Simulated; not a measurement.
# Molecular dynamics of C$_{2}$H$_{5}$NO$_{2}$Si

Input file:

```yaml
crystal:
  periodic: [false, false, false]
  atoms:
    - { symbol: "N", position_ang: [2.096802, -2.062801, -0.07197] }
    - { symbol: C, position_ang: [1.014049, -1.325032, 0.095364] }
    - { symbol: O, position_ang: [-0.036667, -1.112785, -0.881035] }
    - { symbol: C, position_ang: [-0.689417, -0.215135, 0.161165] }
    - { symbol: Si, position_ang: [-0.891028, 1.620753, -0.363806] }
    - { symbol: O, position_ang: [0.434727, -0.488216, 1.148937] }
    - { symbol: H, position_ang: [2.631817, -1.97531, 0.864652] }
    - { symbol: H, position_ang: [-1.650875, -0.680282, 0.525444] }
    - { symbol: H, position_ang: [-1.357067, 2.37237, 0.793881] }
    - { symbol: H, position_ang: [0.394056, 2.127631, -0.821504] }
    - { symbol: H, position_ang: [-1.881096, 1.681908, -1.430729] }
basis:
  gaussian: { orbitals: STO-3G }
hamiltonian:
  xc: revpbe
  dispersion: d4
md:
  timestep: 0.5
  n_steps: 600
  ensemble: nvt_langevin
  temperature: 700.0
  initial_velocities: maxwell_boltzmann
  seed: 796532
  friction: 0.05
scf:
  lower_state_search: "off"
```

Launched with:

```bash
$ dft run input.yaml --threads 1 --pin off --max-ram 2048MiB --backend cpu --events-out ev --progress --plain --runs-dir out
```

It starts from a relaxed structure.

Output, in part (step lines, the closing report, with atoms numbered from 0):

```
md step     0: t =     0.00 fs  T =   636.4 K  F+E_penalty+E_count = -15420.68976040 eV  E_kin = 0.904820 eV  (15 SCF iters)
[... lines left out ...]
Total energy: -15419.83959702 eV, -566.6686532477 hartree
Atom 0 at     2.056925    -1.721967     0.881811 Å, force     1.312866    -0.875591     0.404723 eV/Å
Atom 1 at     0.957252    -1.131265     0.562019 Å, force    -1.605784     2.060133    -3.958584 eV/Å
Atom 2 at     0.731195    -0.689377    -0.858480 Å, force     0.980261    -0.008625     1.025871 eV/Å
Atom 3 at    -0.554354    -0.104133    -0.386070 Å, force    -0.212745     1.092472     0.943895 eV/Å
Atom 4 at    -1.115007     1.797040    -0.601673 Å, force     4.245107    -1.286746     3.790852 eV/Å
Atom 5 at    -0.277737    -0.557191     1.067207 Å, force    -0.283052     0.386033    -0.005798 eV/Å
Atom 6 at     1.895839    -1.874877     1.907751 Å, force     0.472531    -0.595205     1.680963 eV/Å
Atom 7 at    -1.317626    -0.749367    -0.780608 Å, force    -1.872649    -1.202984    -0.659780 eV/Å
Atom 8 at     0.214017     2.489839    -0.376581 Å, force    -1.281533    -0.282848     0.079387 eV/Å
Atom 9 at    -1.474219     2.216807    -1.825699 Å, force    -1.462472     0.602758    -3.250379 eV/Å
Atom 10 at    -2.035916     2.065146     0.484201 Å, force    -0.292532     0.110604    -0.051152 eV/Å
Dipole moment:    -0.647825     0.339712     0.028289 e Å
```

The steps, from the saved trajectory:

```
time (fs)  T (K)  potential energy less start (eV)
      0.0    636                             0.000
     10.0    514                             0.614
     20.0    593                             0.440
     30.0    673                             0.717
     40.0    415                             0.871
     50.0    421                             0.773
     60.0    784                             0.583
     70.0    538                             0.946
     80.0    651                             0.635
     90.0    367                             0.640
    100.0    570                             0.541
    110.0    877                             0.835
    120.0    706                             0.691
    130.0    561                             0.844
    140.0    511                             0.779
    150.0    847                             0.833
    160.0    469                             1.527
    170.0    907                             0.799
    180.0    710                             0.865
    190.0    955                             0.448
    200.0    891                             0.824
    210.0    871                             0.777
    220.0    751                             1.181
    230.0    913                             1.258
    240.0   1210                             0.958
    250.0    717                             1.086
    260.0    773                             0.718
    270.0    632                             0.596
    280.0    699                             0.591
    290.0    882                             1.064
    300.0    892                             0.850
```

The run went to its last step. The mean temperature of the second half is 12 % above the set value. A run of 0.3 ps of so small a system gives no equilibrium averages. Limits of this set-up: minimal basis.

The same pairs are bonded in the first frame and the last. Pairs count as bonded within 1.25 times the sum of covalent radii (0.12 Å more for H–H).

Last frame:

```xyz
11
Properties=species:S:1:pos:R:3
N 2.057 -1.722 0.882
C 0.957 -1.131 0.562
O 0.731 -0.689 -0.859
C -0.554 -0.104 -0.386
Si -1.115 1.797 -0.602
O -0.278 -0.557 1.067
H 1.896 -1.875 1.908
H -1.318 -0.749 -0.781
H 0.214 2.490 -0.377
H -1.474 2.217 -1.826
H -2.036 2.065 0.484
```

Time of the run: 19 min on 1 thread of Arm Neoverse V1, with other jobs on the host, peak memory 0.086 GiB.
